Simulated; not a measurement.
Isolated molecules relaxed with PBE0-D4/def2-TZVP; ΔE leaves out vibrations. CCSD(T)/CBS adds triple-zeta CCSD(T) − MP2 to the extrapolated MP2 energy (def2 sets, frozen cores). DFT in def2-TZVPP. B3LYP here is the variant with VWN-RPA as its local correlation; programs differ in this. Elements past krypton have def2 core potentials. For Te outer-core shells are correlated without core-valence functions, which leaves a few kJ/mol of doubt a bond. Each species was taken in one conformer, which may not be the lowest.

Consider the redistribution: `[SiH3]OC[TeH]` + `O[SiH2]F` → `O[SiH2][TeH]` + `FCO[SiH3]`.

(1) Is it downhill or uphill in electronic energy at CCSD(T)/CBS, and by how much? (Estimate.)

(2) What do these levels give: r2SCAN-D4, B3LYP-D4, ωB97X-V, B2PLYP, r2SCAN, B3LYP, SCS-MP2/def2-TZVPP, CCSD(T)/def2-TZVPP, HF/def2-QZVPP, HF/CBS(def2), MP2/CBS(def2), CCSD/CBS(def2)? (An estimate is asked.)

Largest T1 diagnostic among the species: 0.012.

Answers

(1) The calculation gave: Uphill: ΔE = +26.1 kcal/mol.

(2) The calculation gave: r2SCAN-D4 23.1, B3LYP-D4 24.5, ωB97X-V 22.3, B2PLYP 24.8, r2SCAN 22.9, B3LYP 23.4, SCS-MP2/def2-TZVPP 26.5, CCSD(T)/def2-TZVPP 25.4, HF/def2-QZVPP 22.5, HF/CBS(def2) 22.6, MP2/CBS(def2) 27.6, CCSD/CBS(def2) 25.8 kcal/mol.

The D4 term adds +1.1 kcal/mol with B3LYP and +0.6 kcal/mol with PBE0; it sums over pairs of atoms, weighted by their polarisabilities, and B3LYP, whose exchange is more repulsive, gets the larger term. In def2-TZVPP, CCSD(T) changes the Hartree–Fock value by +3.5 kcal/mol (the triples alone add +0.4 kcal/mol) and MP2 changes it by +5.0 kcal/mol.

Wall-clock times of runs on species here (6 to 10 atoms): PBE0-D4/def2-TZVPP single point (4 runs), 1.4 to 3.3 s each on 2 to 4 threads; r2SCAN-D4/def2-TZVPP single point (4 runs), 2.9 to 6 s each on 2 to 4 threads; PBE0-D4/def2-TZVP relaxation (4 runs), 12 s to 3.1 min each on 2 to 4 threads; PBE0-D4/def2-TZVP vibrational analysis (3 runs), 38 s to 2 min each on 2 threads. The processor was Arm Neoverse V1 (where recorded). Some hosts were shared, and the program was a development build.
